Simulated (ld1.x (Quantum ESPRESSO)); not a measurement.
## Building the TM potential for protactinium (LDA (PZ), scalar-relativistic).

Pa (Z = 91), norm-conserving Troullier–Martins (Kleinman–Bylander form), made with ld1.x (Quantum ESPRESSO) 7.5 (LDA (PZ), scalar-relativistic). Core [Xe] 4f14 5d10, reference 5f2 6s2 6p6 6d0 7s0 7p0 (charge +3). Waves: 6s (bound): rc 2.50 bohr; 6p (bound): rc 2.15 bohr; 5f (bound): rc 1.30 bohr; 6d (bound, empty): rc 3.40 bohr. Local part: the d channel. Core correction: Bessel-smoothed model core inside 0.70 bohr.

All-electron outer shells of the reference configuration (LDA (PZ), scalar-relativistic, ld1.x):

| shell | level (eV) | outermost node (bohr) | outermost maximum (bohr) |
| --- | --- | --- | --- |
| 5p | -219.27 | 0.41 | 0.71 |
| 5d | -115.53 | 0.43 | 0.82 |
| 6s | -68.21 | 0.80 | 1.39 |
| 6p | -44.48 | 0.91 | 1.65 |
| 5f | -24.51 | 0.45 | 1.11 |
| 6d | -22.10 | 1.10 | 2.26 |
| 7s | -21.53 | 1.75 | 3.09 |
| 7p | -15.61 | 2.13 | 3.82 |

Problem. Estimate the cutoffs (Ry, on a coarse ladder) from which the occupation-weighted sum of valence levels, in a spherical-Bessel basis at the reference potential, stays within 10 and 1 mRy of its value at 400 Ry.

Solution. 110 Ry and 140 Ry.

Problem. What does a ghost test show?

Solution. No extra level below or beside the all-electron valence levels (s, p, f, d tested).

Problem. Which valence shell sets the plane-wave cutoff?

Solution. 5f: its level needs 120 Ry to come within 1 mRy, against 40 Ry for 6p.

Its largest configuration-test error is +3578 meV (5f2 6s1 6p6 6d1 7s2 7p0), which is poor. 1 of 9 tests not solved or not reliable. Not counted: 5f3 6s2 6p6 6d0 7s2 7p0 (solver errors, printed error +2.0 eV).

Time and hardware: the run behind this took 3.4 s on one thread (processor not recorded).
